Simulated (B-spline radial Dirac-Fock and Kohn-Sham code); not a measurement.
**Two-hole binding energies of Lr**

System: the Lr atom in the configuration 1s2 2s2 2p6 3s2 3p6 3d10 4s2 4p6 4d10 4f14 5s2 5p6 5d10 5f14 6s2 6p6 6d2 7p1 (an excited configuration).

Input file task.json (cfg lists n, l and occupation; rrms is the nuclear radius in fm):

```json
{"items": [{
  "Z": 103,
  "q": 0,
  "cfg": [[1, 0, 2], [2, 0, 2], [2, 1, 6], [3, 0, 2], [3, 1, 6], [3, 2, 10], [4, 0, 2], [4, 1, 6], [4, 2, 10], [4, 3, 14], [5, 0, 2], [5, 1, 6], [5, 2, 10], [5, 3, 14], [6, 0, 2], [6, 1, 6], [6, 2, 2], [7, 1, 1]],
  "A": 266,
  "rrms": 5.9465,
  "do": ["binding", "quiet", "double"]
}]}
```

Run with: `python xray_run.py task.json out`

Model: Dirac-Fock (average of configuration) total-energy differences with a finite nucleus, the Breit interaction including its frequency dependence, and self-energy and vacuum-polarisation corrections. Program: a radial atomic solver. U is the two-hole binding energy less the two single-hole energies, the effective repulsion of the holes after relaxation. Each two-hole energy is an average over J within one jj subconfiguration.

| holes | E(a) (eV) | E(b) (eV) | E(ab) (eV) | U (eV) |
| --- | --- | --- | --- | --- |
| 1s⁻¹ 3d3/2⁻¹ | 152962.0 | 5183.2 | 158308.3 | 163.1 |
| 1s⁻¹ 3d5/2⁻¹ | 152962.0 | 4884.3 | 157995.3 | 149.0 |
| 2s⁻¹ 2p3/2⁻¹ | 30096.9 | 22362.6 | 52780.4 | 320.9 |
| 2s⁻¹ 3p1/2⁻¹ | 30096.9 | 7486.4 | 37751.5 | 168.3 |
| 2p3/2⁻¹ 3s⁻¹ | 22362.6 | 7939.5 | 30450.6 | 148.5 |
| 2p3/2⁻¹ 3d3/2⁻¹ | 22362.6 | 5183.2 | 27704.3 | 158.5 |
| 2p3/2⁻¹ 3d5/2⁻¹ | 22362.6 | 4884.3 | ? | ? |
| 3d3/2⁻² | 5183.2 | 5183.2 | 10481.4 | 115.1 |
| 4d3/2⁻¹ 4d5/2⁻¹ | 1199.9 | 1122.0 | 2359.6 | 37.7 |
| 4f7/2⁻² | 663.5 | 663.5 | 1366.5 | 39.4 |
| 5p1/2⁻¹ 5p3/2⁻¹ | 434.1 | 317.8 | 770.6 | 18.8 |
| 5p3/2⁻² | 317.8 | 317.8 | 654.0 | 18.5 |
| 5d3/2⁻² | 184.4 | 184.4 | 386.3 | 17.5 |
| 5d5/2⁻² | 167.1 | 167.1 | 351.4 | 17.3 |

Problem. Give the missing two-hole energy and U.

Solution. E(ab) = 27390.1 eV and U = 143.2 eV.

Values without a named source are computed, but for edge energies of neutral atoms, which are taken from tables.
